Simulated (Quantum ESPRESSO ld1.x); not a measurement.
The numbers below are computed, except where a source is named.
All-electron atom: the americium ion Am80+ in [Ne] 3s2 3p3 (the NIST ground configuration). Code: ld1.x of Quantum ESPRESSO 7.5. Model: Dirac Kohn-Sham, LDA (Slater exchange, VWN5 correlation), spin-unpolarised, spherical densities, point nucleus; open shells fill j = l - 1/2 first.

Unscreened Slater integrals over Kohn-Sham orbitals (cm^-1). Large and small components are both included. Empty in this configuration: 3d3/2, 3d5/2, 4p1/2, 4p3/2, 4s1/2.

F0(4p3/2,4p3/2): 754730
F2(4p3/2,4p3/2): 382050
F0(4p3/2,4p1/2): 785270
G2(4p3/2,4p1/2): 371430
F0(4p3/2,4s1/2): 773170
G1(4p3/2,4s1/2): 501940
F0(4p3/2,3d5/2): 950220
F2(4p3/2,3d5/2): 290870
G1(4p3/2,3d5/2): 90380
G3(4p3/2,3d5/2): 93974
F0(4p3/2,3d3/2): 958470
F2(4p3/2,3d3/2): 284420
G1(4p3/2,3d3/2): 90301
G3(4p3/2,3d3/2): 91631
F0(4p1/2,4p1/2): 822560
F0(4p1/2,4s1/2): 807460
G1(4p1/2,4s1/2): 518280
F0(4p1/2,3d5/2): 1016000
G3(4p1/2,3d5/2): 106580
F0(4p1/2,3d3/2): 1025500
G1(4p1/2,3d3/2): 104110
F0(4s1/2,4s1/2): 794510
F0(4s1/2,3d5/2): 985350
G2(4s1/2,3d5/2): 98216
F0(4s1/2,3d3/2): 993640
G2(4s1/2,3d3/2): 96739
F0(3d5/2,3d5/2): 1633000
F2(3d5/2,3d5/2): 851820
F4(3d5/2,3d5/2): 553000
F0(3d5/2,3d3/2): 1663800
F2(3d5/2,3d3/2): 860150
G2(3d5/2,3d3/2): 828830
G4(3d5/2,3d3/2): 537600
F0(3d3/2,3d3/2): 1697500
F2(3d3/2,3d3/2): 871780

Time and hardware: the calculation behind this took 0.59 s (wall time) on one thread (processor not recorded).
